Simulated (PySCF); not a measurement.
## Magnetisability: `C=CC(Cl)(Cl)[C@H](F)Br`, C4H4BrCl2F

Cartesian coordinates in Å; atom numbers follow the order of the lines, from 1:
```xyz
12

C     2.006    0.131    0.239
C     0.882   -0.188   -0.374
C    -0.418   -0.491    0.293
Cl   -0.817   -2.232    0.009
Cl   -0.410   -0.209    2.045
C    -1.575    0.317   -0.294
F    -1.696    0.088   -1.617
Br   -1.241    2.221   -0.051
H     2.900    0.335   -0.322
H     2.075    0.206    1.311
H     0.825   -0.262   -1.452
H    -2.530    0.081    0.187
```

Method: PySCF, GIAO B3LYP/6-311G** magnetisability, rotational g tensor and spin-rotation constants, non-relativistic, gas phase. Geometry: GFN2-xTB.

The calculation is non-relativistic, which matters for the atoms heavier than Zn.

Task: How diamagnetic is it, and how anisotropic?

Result: Isotropic -1720 × 10⁻³⁰ J/T², or -103.6 × 10⁻⁶ cm³/mol; principal values -1943, -1676, -1540 × 10⁻³⁰ J/T², anisotropy 355 × 10⁻³⁰ J/T² (root of half the summed squared differences of the principal values). The susceptibility is in cgs units.

Task: Split it along the inertial axes a, b, c into diamagnetic and paramagnetic parts about the centre of mass, with the quadrupole moment.

Result: 
```
axis  χ (10⁻⁶ cm³/mol)  diamagnetic (10⁻⁶ cm³/mol)  paramagnetic (10⁻⁶ cm³/mol)  summed x² of all electrons (Å²)  quadrupole Θ (D Å)
   a            -114.2                      -946.5                        832.3                            280.7               -6.65
   b            -100.9                     -1576.4                       1475.5                            132.3               +0.48
   c             -95.5                     -1752.1                       1656.6                             90.8               +6.17
```
Anisotropies 2χaa − χbb − χcc = -32.0 and 2χbb − χaa − χcc = +8.0 × 10⁻⁶ cm³/mol. Θ is traceless in Buckingham's convention.

Task: And the rotational g tensor?

Result: 
| axis | rotational constant (GHz) | g | nuclear part | electronic part |
| --- | --- | --- | --- | --- |
| a | 1.3766 | -0.0068 | 0.5315 | -0.5383 |
| b | 0.7195 | -0.0095 | 0.4893 | -0.4987 |
| c | 0.6351 | -0.0109 | 0.4833 | -0.4942 |

Asymmetric top; isotopes 79Br, 12C, 35Cl, 19F, 1H; no vibrational averaging.

Time and hardware: the PySCF run behind this (12 atoms in its input) took 46 s of wall time on one thread of Arm Neoverse V2, with a peak memory of 1 GiB. The host was shared, so the time is rough.
